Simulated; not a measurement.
System: CH₂N, charge 0, doublet. CH2N (SMILES C=[N], doublet).
B3LYP-D3(BJ)/def2-TZVP minimum from the program:
```
C
N 1 1.2376
H 1 1.0983 2 121.59
H 1 1.0983 3 116.83 2 -180.00
```
Charge 0, spin multiplicity 2.

Property: enthalpy of formation at 298 K (by atomisation, with harmonic B3LYP-D3(BJ) thermal terms and the atoms' measured values of the G2/97 table; no spin-orbit terms), in kcal/mol. Open shells are spin-unrestricted; no spin-orbit coupling. CBS(X,Y): correlation extrapolated as X^-3, Hartree-Fock from the larger set (Q,5: extrapolated as (X+1)exp(-9√X)). A bracket is a step between two methods taken in the basis named. Functionals run without relativity, which enters their misses. Double hybrids freeze cores in their MP2 part. '+ core + X2C': CCSD(T) terms for core correlation (cc-pwCVTZ) and scalar relativity (cc-pVTZ-DK). For partners of very few electrons the exact lower level stands in for a higher one. The UHF reference of CH2N (C=[N], doublet) is spin-contaminated (<S^2> up to 0.18 over the pure value in the sets run).

Measured: 57.0 kcal/mol, 238.6 kJ/mol (Active Thermochemical Tables 1.112 (ions: stationary electron), as tabulated in the package chemicals); atomic spin-orbit terms, which the calculations lack, would raise the computed values.

How far off this value is PBE/def2-TZVPD, in which direction, and which of these levels come nearer: r2SCAN/def2-TZVPD, wB97M-V/def2-TZVPD, B2PLYP/def2-TZVPD, CCSD(T)/CBS(cc-pVQZ,cc-pV5Z) + core + X2C?

PBE gives 41.3 kcal/mol, 15.7 kcal/mol below it. Errors of the others: r2SCAN/def2-TZVPD -1.6; wB97M-V/def2-TZVPD -1.9; B2PLYP/def2-TZVPD 1.5; CCSD(T)/CBS(cc-pVQZ,cc-pV5Z) + core + X2C 0.9; CCSD(T)/CBS(cc-pVQZ,cc-pV5Z) + [CCSDT(Q) - CCSD(T)]/cc-pVTZ + [CCSDTQ - CCSDT(Q)]/cc-pVDZ + core + X2C 0.2 kcal/mol. Nearer than PBE: r2SCAN/def2-TZVPD, wB97M-V/def2-TZVPD, B2PLYP/def2-TZVPD, CCSD(T)/CBS(cc-pVQZ,cc-pV5Z) + core + X2C, CCSD(T)/CBS(cc-pVQZ,cc-pV5Z) + [CCSDT(Q) - CCSD(T)]/cc-pVTZ + [CCSDTQ - CCSDT(Q)]/cc-pVDZ + core + X2C.
